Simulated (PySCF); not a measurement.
Work out the structure from these simulated measurements.

Formula: C2H11NSi2.

| Quantity | Value |
| --- | --- |
| XPS | Si2p3/2 106.6, Si2p3/2 107.0, C1s 290.1, C1s 290.7, N1s 404.1, Si1s 1846.5, Si1s 1846.8 eV [ΔSCF SCAN, pcX-2 on the ionised atom, pcseg-1 elsewhere, spin-free X2C, 2p3/2 from a spin–orbit splitting computed afterwards within the 2p shell] |
| 1H NMR | chemical shifts (computed TMS as zero) by class: 4.97 (3 H), 4.83 (2 H), 0.97 (3 H), 0.82 (2 H), -0.72 (1 H) ppm [GIAO KT2/pcSseg-2] |
| Polarisability | 87.3 au [CAM-B3LYP/def2-SVPD] |
| 13C NMR | chemical shifts (computed TMS as zero) by class: 14.1 (1 C), 7.2 (1 C) ppm [GIAO KT2/pcSseg-2] |
| NMR, other nuclei | isotropic shieldings of nuclei other than C and H, by class: 247 (1 N), 365 (1 Si), 400 (1 Si) ppm [GIAO KT2/pcSseg-2] |
| Valence photoelectron | vertical ionisation energy: 9.27 eV [ΔSCF CAM-B3LYP/def2-SVPD] |
| Rotational structure | rotational constants A, B, C: 10.268, 1.086, 1.065 GHz [PBE0-D3(BJ)/def2-SVP] |
| UV, strongest line | among the 10 lowest singlet transitions: S3 at 7.41 eV (167 nm, f = 0.047) [TDDFT CAM-B3LYP/def2-SVPD] |

The electronic properties come from PySCF, for the isolated species, density fitting. Levels stand in brackets. Isolated species at its PBE0-D3(BJ)/def2-SVP geometry (one conformer only). Each NMR value is the plain mean over a class of atoms that symmetry, rotation or inversion makes alike.

Problem. Propose a structure and show how it fits.

Solution. Numbering: `[CH3:1][CH2:2][SiH2:3][NH:4][SiH3:5]`. Its formula, C2H11NSi2, gives 0 degrees of unsaturation, so no ring and no π bond. 2 carbons fall into 2 classes; from least to most shielded: sp3 carbon bound to silicon [C2] (14.1 ppm), methyl carbon [C1] (7.2 ppm). Hydrogen classes from least to most shielded: 3 H on an SiH3 silicon, Si5 (4.97 ppm), 2 H on an SiH2 silicon, Si3 (4.83 ppm), 3 H on a methyl carbon, C1 (0.97 ppm), 2 H on an sp3 carbon bound to silicon, C2 (0.82 ppm), 1 H on a nitrogen bridging silicon atoms, N4 (-0.72 ppm). The other shieldings belong to: 247 ppm, nitrogen bridging silicon atoms [N4]; 365 ppm, SiH2 silicon [Si3]; 400 ppm, SiH3 silicon [Si5]. The core levels belong to: Si2p3/2 106.6 eV, SiH2 silicon [Si3]; Si2p3/2 107.0 eV, SiH3 silicon [Si5]; C1s 290.1 eV, sp3 carbon bound to silicon [C2]; C1s 290.7 eV, methyl carbon [C1]; N1s 404.1 eV, nitrogen bridging silicon atoms [N4]; Si1s 1846.5 eV, SiH2 silicon [Si3]; Si1s 1846.8 eV, SiH3 silicon [Si5]. The first electron is taken from the HOMO, whose largest Löwdin shares are 0.46 on the nitrogen bridging silicon atoms, 0.11 on the SiH2 silicon, 0.10 on the SiH3 silicon and 0.09 on the sp3 carbon bound to silicon. The optimised geometry has point group C1 and is an asymmetric top. Structure: `CC[SiH2]N[SiH3]`. Computed isomers that give other values at the same levels: `NCC([SiH3])[SiH3]` (core binding energies: Si2p3/2 106.6 (×2), C1s 289.8, C1s 291.6, N1s 405.0, Si1s 1846.4 (×2) eV); `CN[SiH2][SiH2]C` (13C chemical shifts (computed TMS as zero) by class: 38.0 (1 C), -10.3 (1 C) ppm); `C[SiH](C)[SiH2]N` (13C chemical shifts (computed TMS as zero) by class: -5.6 (2 C) ppm). The assignments are read from this structure; whether some other isomer fits the data as well wasn't checked.

The values belong to the conformer `[CH3:1][CH2:2][SiH2:3][NH:4][SiH3:5]`: C1–C2–Si3–N4 179°, C2–Si3–N4–Si5 120°.

Timing: 7 timed runs behind this (inputs of 16 atoms) needed 37 to 94 s of wall time each (median 58 s), on one thread of Arm Neoverse V2. Of these: TDDFT CAM-B3LYP/def2-SVPD, 51 s; KT2/pcSseg-2 NMR shielding (3 runs), 58 to 66 s each; PBE0-D3(BJ)/def2-SVP geometry optimisation, 94 s. This isn't a like-for-like benchmark. The hosts were shared, so the times are rough.
